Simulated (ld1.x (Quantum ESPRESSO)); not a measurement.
The numbers below are computed, except where a source is named.
## Hardness and transferability of assorted potentials

Generated with ld1.x 7.5 (TM, RRKJ, ultrasoft, PAW), atompaw 4.2 or ONCVPSP 4.0.1. The cutoff is in Ry: for ld1.x and atompaw files where the sum of valence levels is converged to 10 mRy in a Bessel basis, for ONCV files where the hardest occupied wave has 1 mHa per electron of residual kinetic energy. The error is the largest all-electron minus pseudo excitation energy over each file’s own test configurations (ionisations up to +4, promotions, holes and added fractions of an electron), all of which were solved. The labels leave out finer settings (local radius, basis sizes, second energies), which also bear on the numbers. Spin-polarised tests are not counted. The rows are a selection from randomly drawn settings: files with unsolved tests, undetermined cutoffs or missed reference levels are left out.

A true bound ghost makes a file unfit for plane-wave use even where its test errors are small: the radial tests pick states by their node count and pass the ghost by.

| element | potential | cutoff (Ry) | largest error (meV) | bound ghosts |
| --- | --- | --- | --- | --- |
| Mg | ultrasoft, LDA (PZ), non-relativistic, rc 2.70/2.20/2.25 (spd), local d, core correction yes, reference 3s1.5 3p0 | 6 | +37 | none |
| Fe | TM, PBE, scalar-relativistic, rc 1.85/0.90/1.70 (spd), local smoothed, core correction yes, reference 3p6 3d6 4s1 4p0 | 140 | +36 | s |
| Sn | TM, PBEsol, scalar-relativistic, rc 1.55/2.55/2.45 (spd), local p, core correction yes, reference 5s2 5p2 | 35 | -332 | d |
| Tl | TM, PW91, scalar-relativistic, rc 1.55/2.10/1.35/2.00 (spdf), local d, core correction no, reference 5d10 6s1 6p0 | 70 | -59 | s, p |
| Po | TM, LDA (PZ), scalar-relativistic, rc 1.50/2.50 (sp), local s, core correction yes, reference 6s1.5 6p4.5 | 55 | -328 | none |

(1) Fill in the row for Al: PAW, BLYP, non-relativistic, rc 2.05/2.40/1.75 (spd), local smoothed, core correction yes, reference 3s1.5 3p0.

(2) Fill in the row for Ge: TM, LDA (PZ), scalar-relativistic, rc 1.80/1.80/1.60 (spd), local p, core correction yes, reference 4s2 4p2.

## Answers

(1) cutoff 6 Ry, largest error -4.3 meV, bound ghosts: none.

(2) cutoff 25 Ry, largest error -291 meV, bound ghosts: d.

Run times: 7 timed runs behind this took 1.7 to 7.2 s of wall time each (median 1.8 s), on one thread (processor not recorded).
